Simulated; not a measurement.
Q: Species: Am12+. Configuration: [Hg] 5f1 6p2. All-electron calculation, scalar-relativistic Kohn-Sham, LDA (Slater exchange, VWN5 correlation), spin-polarised, spherical densities, finite nucleus; open shells are filled with parallel spins first (spin-orbit coupling, left out, can overturn this in heavy ions); Fermi nuclear charge, rms radius 5.9048 fm. Program: a radial shooting solver on a logarithmic mesh with Libxc functionals. Some entries of the table are withheld. Estimate them.

orbital  occ.  eigenvalue (eV)  <1/r> (bohr^-1)  <r> (bohr)
1s up       1        -125514.9            129.8     0.01302
1s down     1        -125514.8            129.8     0.01302
2s up       1        -23931.55            30.64     0.05463
2s down     1        -23931.44            30.64     0.05463
2p up       3        -19712.46            25.16     0.05133
2p down     3        -19712.32            25.16     0.05133
3s up       1        -6259.858            11.27      0.1410
3s down     1        -6259.582            11.27      0.1410
3p up       3        -5097.179            9.735      0.1459
3p down     3        -5096.889            9.735      0.1459
3d up       5        -4132.778            8.999      0.1329
3d down     5        -4132.528            8.999      0.1329
4s up       1        -1775.389            4.934      0.3041
4s down     1        -1775.108            4.934      0.3041
4p up       3        -1395.470            4.306      0.3288
4p down     3        -1395.187            4.307      0.3288
4d up       5        -1029.170            3.892      0.3403
4d down     5        -1028.863            3.892      0.3403
4f up       7        -647.4309            3.556      0.3330
4f down     7        -647.0724            3.556      0.3329
5s up       1        -554.5077            2.271      0.6215
5s down     1        -553.5727            2.273      0.6211
5p up       3        -432.8080            1.964      0.6964
5p down     3        -431.6929            1.966      0.6955
5d up       5        -307.8479            1.672      0.7942
5d down     5        -306.4343            1.677      0.7920
6s up       1        -226.8167            1.104       1.220
6s down     1        -223.9589            1.108       1.217
5f up       1        -187.7952            1.300      0.9856
6p up       2        -187.5485              (1)         (2)
5f down     0        -185.7631            1.309      0.9794
6p down     0        -184.5295              (3)         (4)

A: 
(1) 6p up <1/r> (bohr^-1): 0.9612
(2) 6p up <r> (bohr): 1.380
(3) 6p down <1/r> (bohr^-1): 0.9611
(4) 6p down <r> (bohr): 1.381

Cost: the run behind this took 0.3 s on one thread (processor not recorded).
